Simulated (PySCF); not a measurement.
How the electrostatic solvation energy scales with the dielectric constant

System: C2H7BCl2O (SMILES COC.ClBCl), singlet, at a GFN2-xTB geometry. Level: HF/6-31G (PySCF). Sums are taken with unrounded values, so a last digit can differ.

IEF-PCM at a fixed geometry gives E(solvent) - E(gas) = -10.59 kcal/mol in 2-propanol (ε = 19.264). Other solvents: dichloromethane (ε = 8.93), tetrahydrofuran (ε = 7.4257).

Q: Estimate the other solvents by scaling with f(ε) = (ε - 1)/(2ε + 1) (Onsager, for a dipole).

A: f = 0.4621 for 2-propanol; each estimate is -10.59 × f(ε)/0.4621.
| solvent | f(ε) | estimate (kcal/mol) | IEF-PCM run (kcal/mol) |
|---|---|---|---|
| dichloromethane | 0.4205 | -9.64 | -9.64 |
| tetrahydrofuran | 0.4054 | -9.29 | -9.30 |
The scaling leaves out higher multipoles, the cavity's shape and the solute's polarisation. Cavity and dispersion terms are in neither column.
